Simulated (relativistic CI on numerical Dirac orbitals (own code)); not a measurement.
# Fm LXXXI: sensitivity of the levels to the model

Base calculation: Dirac-Coulomb-Breit CI, orbitals from a KLI potential per configuration, model QED (radiative potential, 1s self-energy scaled to tabulated hydrogen-like ionisation energies), unscaled Slater integrals.

Configuration list (outside the closed core [Ne]): 3s2.3p6.3d2, 3s2.3p5.3d3, 3s.3p6.3d3, 3s2.3p6.3d.4s, 3s2.3p6.3d.4p, 3s2.3p6.3d.4d, 3s2.3p5.3d2.4s, 3s2.3p6.3d.4f, 3s2.3p5.3d2.4p, 3s2.3p6.4s2, 3s2.3p5.3d2.4d, 3p6.3d4, 3p5.3d5, 3p5.3d4.4s. Double excitations out of closed p, d and f shells are left out; levels of such configurations are missing from the list, as are those of other unlisted configurations, and high levels can miss mixing partners. These lack a partner that the ground configuration has and come out too high: 3s2.3p5.3d2.4p, 3s2.3p5.3d2.4d.

The lowest level and the first level of each name with at least 55 % of one term (blank where a level has no safe partner in the second run):

```csv
Level,Base (eV),Shift (eV)
3s2.3p6.3d2 3F_2,0.00,0.00
3s2.3p6.3d2 3P_0,37.81,0.00
3s2.3p6.3d2 3F_3,302.16,+0.01
3s2.3p6.3d2 1G_4,322.22,+0.01
3s2.3p6.3d2 3P_1,326.62,+0.01
3s2.3p6.3d2 3F_4,615.83,+0.02
3s2.3p6.3d2 1S_0,666.48,+0.02
3s2.3p5.3d3 3I°_7,1021.02,-0.53
```

At this charge energies of transitions that change n are usually good to better than 1 %, and those within a shell (Δn = 0) to a few per cent.

(1) One thing was changed in a second run, which moved the levels as shown. Which?
A. configuration mixing switched off
B. one mean potential for all configurations
C. QED terms removed
D. Breit term removed
E. only the first 3 configurations

Answers

(1) B. One mean potential for all configurations. One potential for all configurations removes the relaxation of the orbitals, which moves whole configurations and changes the integrals a little.

LS names give the leading component of a level, which can be under half, so a name can repeat, a term be missing and a line seem to break the LS rules.

Timing: of two timed runs behind this, the shorter took 1.4 s of wall time and the longer 1.6 s, on one thread of Arm Neoverse N1. The hosts were shared with other jobs, which can slow a run.
